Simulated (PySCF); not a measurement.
Isomers of C7H9N, from PySCF, PBE0-D3(BJ)/def2-SVP geometry optimisation, gas phase. One conformer each, no zero-point energy, no frequencies.

Question: Which is lowest in electronic energy at this level?
A. `c1ccc(nc1C)C` (2,6-lutidine): A = 3537, B = 1902, C = 1257 MHz, dipole 1.53 D
B. `[CH3:1][NH:2][c:3]1[cH:4][cH:5][cH:6][cH:7][cH:8]1` with C1–N2–C3–C4 -9° (N-methylaniline): A = 4997, B = 1521, C = 1176 MHz, dipole 2.07 D
C. `[H]/[N:5]=[C:4](\[CH2:3][CH:2]=[CH2:1])[C:6]1=[CH:7][CH2:8]1` with C1–C2–C3–C4 105°, C2–C3–C4–N5 -18°, C3–C4–C6–C7 -2°: A = 5941, B = 1050, C = 930.8 MHz, dipole 2.61 D
D. `[NH2:1][CH2:2][C:3]1=[CH:4][C@@H:5]2[C@@H:6]3[C@H:7]1[C@H:8]23` with H–N1–C2–C3 -53° and 63°, N1–C2–C3–C4 116°: A = 5112, B = 1540, C = 1372 MHz, dipole 2.01 D

Answer: A. That is `Cc1cccc(C)n1` (2,6-lutidine), 5.2 kcal/mol below the next.

```json
{"SMILES": "Cc1cccc(C)n1", "mapped SMILES": "[CH3:1][c:2]1[cH:3][cH:4][cH:5][c:6]([CH3:7])[n:8]1", "E (Eh)": "-326.31358", "relative (kcal/mol)": "0.0", "relative (kJ/mol)": "0.0", "dipole (D)": "1.53"}
{"SMILES": "CNc1ccccc1", "mapped SMILES": "[CH3:1][NH:2][c:3]1[cH:4][cH:5][cH:6][cH:7][cH:8]1", "E (Eh)": "-326.30523", "relative (kcal/mol)": "5.2", "relative (kJ/mol)": "21.9", "dipole (D)": "2.07"}
{"SMILES": "NCC1=C[C@@H]2[C@@H]3[C@H]1[C@H]23", "mapped SMILES": "[NH2:1][CH2:2][C:3]1=[CH:4][C@@H:5]2[C@@H:6]3[C@H:7]1[C@H:8]23", "E (Eh)": "-326.19159", "relative (kcal/mol)": "76.5", "relative (kJ/mol)": "320.3", "dipole (D)": "2.01"}
{"SMILES": "[H]/N=C(\\CC=C)C1=CC1", "mapped SMILES": "[H]/[N:5]=[C:4](\\[CH2:3][CH:2]=[CH2:1])[C:6]1=[CH:7][CH2:8]1", "E (Eh)": "-326.16687", "relative (kcal/mol)": "92.1", "relative (kJ/mol)": "385.2", "dipole (D)": "2.61"}
```

As drawn, the lowest has an aromatic ring, which the highest lacks; the highest has a three-membered ring, a C=N bond and an N–H bond, which the lowest lacks.

Run times: 4 timed runs behind this (PBE0-D3(BJ)/def2-SVP geometry optimisation; inputs of 17 atoms) needed 51 s to 2.8 min of wall time each, on one thread of various AMD EPYC and Arm Neoverse processors (where recorded). Some hosts were shared, so the times are rough.
